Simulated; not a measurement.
Input (wB97X/def2-TZVPD):

Input:
```yaml
crystal:
  periodic: [false, false, false]
  atoms:
    - {symbol: S, position_ang: [0.00000000, 0.00000000, 0.00000000]}
basis:
  gaussian:
    orbitals: def2-TZVPD
hamiltonian:
  xc: {name: wB97X}
total_charge: -1
magnetization: {spin_polarized: true, initial_magnetization: 1}
scf: {lower_state_search: full}
```

End of the output:

```
integrals: 0.01 GiB planned
296 factors; their error is unknown
integrals: 0.04 GiB planned
60 factors; integrals over basis functions are off by at most 2.2e-4 eV
mean field: 0.13 GiB planned
mean field evaluation 1: about -10834.4316 eV, gradient 1.2e1 eV
mean field evaluation 2: about -10834.9473 eV, gradient 8.4e0 eV
mean field evaluation 4: about -10835.1769 eV, gradient 2.6e-1 eV
mean field evaluation 8: about -10835.1955 eV, gradient 3.8e-3 eV
mean field evaluation 16: about -10834.4486 eV, gradient 1.2e1 eV
mean field evaluation 32: about -10835.1955 eV, gradient 3.3e-4 eV
mean field evaluation 64: about -10835.1955 eV, gradient 6.0e-5 eV
mean field -10835.19549482 eV, -398.1860900753 hartree, gradient 2.2e-5 eV, S^2 0.755367; 3 other end points of the search recorded, 0 dependent functions left out
reference -10835.19547301 eV, -398.1860892738 hartree; 9, 8 occupied and 37, 38 virtual orbitals, 296 factors
Total energy: -10835.19547301 eV, -398.1860892738 hartree
```
